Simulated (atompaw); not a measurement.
**phosphorus (P) PAW (atompaw): all-electron and pseudo phase curves**

```json
{
  "Element": "phosphorus (P)",
  "Generator": "atompaw 4.2.0.5",
  "Type": "PAW",
  "Functional": "PBE",
  "Relativity": "scalar-relativistic",
  "Frozen core": "[Ne]",
  "Valence charge": "5",
  "Reference configuration": "3s2 3p3",
  "Partial waves": "3s (bound): rc 1.25 bohr; 3s channel at -0.7 Ry: rc 1.25 bohr; 3p (bound): rc 1.40 bohr; 3p channel at 0.05 Ry: rc 1.40 bohr",
  "Local potential": "ultrasoft scheme with l = 2 at 0 Ry, radius 1.35 bohr",
  "Core correction": "smooth core density matched at 0.75 bohr",
  "Augmentation charge": "sinc compensation charge, radius 1.20 bohr; PAW radius 1.40 bohr; waves and projectors: custom polynom vanderbiltortho"
}
```

The phase is arctan(r·u′/u) with u = r·R(r), unwrapped; energies in Ry, scanned from -3 to 5 Ry. A pole is an energy at which the radial function vanishes at the test radius. The pseudo phase is shifted by a multiple of π to meet the all-electron one at the reference energy, and phase errors are pseudo minus all-electron; the curves can meet again beyond the range given. Levels narrower than the energy grid can be missing from the lists of poles.

For each channel, where are the poles, and over which energies does the pseudopotential scatter like the atom?

```
channel  radius (bohr)  reference energy (Ry)  poles, all-electron  poles, pseudo  unbroken range about the reference energy with phases within 0.05 rad  phase error 1 Ry above the reference energy (rad)
      s           1.41                  -1.03                 none           none                                                        the whole range                                             +0.000
      p           1.41                  -0.40                 none           none                                                        the whole range                                             +0.000
```

Note: ghost states, extra bound levels that the all-electron valence spectrum of the same l lacks: s at -92.0 eV, p at -43.5 eV. A true bound ghost makes a file unfit for plane-wave use.

Phases in the p channel:

| E (Ry) | all-electron | pseudo |
| --- | --- | --- |
| -3.00 | 1.119 | 1.148 |
| -2.52 | 1.076 | 1.081 |
| -2.04 | 1.022 | 1.023 |
| -1.56 | 0.952 | 0.953 |
| -1.08 | 0.861 | 0.861 |
| -0.60 | 0.736 | 0.736 |
| -0.12 | 0.561 | 0.561 |
| 0.36 | 0.319 | 0.319 |
| 0.84 | 0.006 | 0.006 |
| 1.32 | -0.337 | -0.336 |
| 1.80 | -0.640 | -0.637 |
| 2.28 | -0.870 | -0.867 |
| 2.76 | -1.035 | -1.031 |
| 3.24 | -1.155 | -1.149 |
| 3.72 | -1.243 | -1.236 |
| 4.20 | -1.310 | -1.302 |
| 4.68 | -1.363 | -1.354 |

The atompaw run behind this took 1.2 s of wall time on one thread (processor not recorded).
